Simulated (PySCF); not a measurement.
C7H11O (doublet state).
SMILES with atom numbers: `[CH3:1][CH:2][C@:3]12[CH2:4][C@:5]([OH:6])([CH2:7]1)[CH2:8]2` (hydrogens: H9, H10, H11 on C1; H12 on C2; H13, H14 on C4; H15 on O6; H16, H17 on C7; H18, H19 on C8)

Cartesian coordinates in Å at the GFN2-xTB level; atoms count from 1:
```
atom  x, y, z in Å
C1     2.6198   -0.1057    0.3647
C2     1.5541    0.3556   -0.5531
C3     0.1578    0.1760   -0.2511
C4    -1.0543    0.6031   -1.1043
C5    -1.6495   -0.0643    0.1517
O6    -2.9822   -0.2098    0.4812
C7    -0.6353    0.7150    0.9920
C8    -0.5956   -1.1761    0.0020
H9     2.1936   -0.5917    1.2384
H10    3.2404    0.7315    0.6987
H11    3.2924   -0.8088   -0.1356
H12    1.8357    0.8397   -1.4735
H13   -1.1909    0.0844   -2.0515
H14   -1.2184    1.6720   -1.2173
H15   -3.4190   -0.7373   -0.1965
H16   -0.7653    1.7925    1.0445
H17   -0.3805    0.2986    1.9621
H18   -0.6845   -1.8368   -0.8582
H19   -0.3284   -1.7287    0.8984
```

The hyperfine couplings belong to this conformer and change with its torsions.

Method used: UKS B3LYP, pcH-1 on C H O, non-relativistic, mean-field spin-orbit, GIAO in PySCF 2.14.0. The structure is a single GFN2-xTB conformer in the gas phase; no vibrational or solvent corrections. The geometry wasn't refined by DFT: couplings that depend on bond lengths, twists or pyramidal angles can differ widely from those at the functional's own minimum. No stability test was run, so a lower SCF solution isn't excluded.

(1) What is the g tensor, term by term?

(2) What are the electron Larmor frequencies g μB B/h along the three axes at 350 mT?

(3) At 34.17 GHz, how far is the centre of the isotropic spectrum from where a free electron (g = 2.002319) resonates?

(4) What effective moment and Curie constant follow for a powder?

(5) In a frozen sample, at which fields do the three g values resonate at 9.5, 34, 94 and 263 GHz (hyperfine left aside), and which band first spreads them over more than twice a line width of 0.5 mT?

Results:

(1) 
```
                    Δg (ppm)     1     2     3
relativistic mass correction  -147  -147  -147
            gauge correction     6    34    24
   orbital Zeeman/spin–orbit    57   537   723
                       total   -85   424   599
```

So g = 2.00223, 2.00274, 2.00292 and g_iso = 2.00263; the tensor is rhombic: the two nearest values differ by 26 % of g3 − g1. Axes: g3 points within 7° of the C2–H12 bond.

(2) 9.8083, 9.8108, 9.8117 GHz for g1, g2 and g3, a range of 3.3 MHz.

(3) B = hν/(g μB) with μB/h = 13.99624 MHz/mT gives 1219.27 mT for the free electron and 1219.08 mT at g_iso, 0.19 mT lower.

(4) With the mean of g² = 4.0105 and S(S+1) = 0.75: μ_eff = √(⟨g²⟩S(S+1)) = 1.734 μB and χT = 0.12505·⟨g²⟩·S(S+1) = 0.376 cm³ K/mol (cgs; spin-Hamiltonian part alone).

(5) 
| band | GHz | B(g3) mT | B(g2) mT | B(g1) mT | spread mT |
| --- | --- | --- | --- | --- | --- |
| X | 9.5 | 338.88 | 338.91 | 339.00 | 0.12 |
| Q | 34.0 | 1212.84 | 1212.95 | 1213.26 | 0.41 |
| W | 94.0 | 3353.15 | 3353.44 | 3354.30 | 1.15 |
| J | 263.0 | 9381.69 | 9382.51 | 9384.89 | 3.20 |

The spread grows in proportion to the frequency. W band is the first where it exceeds 1.0 mT.

Largest spin populations (Mulliken): C2 (+1.00), C3 (-0.10), C1 (-0.08) and C8 (+0.07). C2 is the only atom above +0.15. The positive populations add up to 1.23 and the negative ones to -0.23, together 2S = 1. The angles at C2 add up to 360.0°, so it is planar; its axial dipolar tensor and the negative coupling of its proton fit spin in a p orbital normal to that plane.

The HOMO–LUMO gaps are 6.02 eV among the α and 5.89 eV among the β orbitals.

On one thread, Arm Neoverse V2 (aarch64), no GPU, on a shared host, this took 97 s of wall time (grids of density and orbitals included) and 1.1 GiB of memory at its peak.
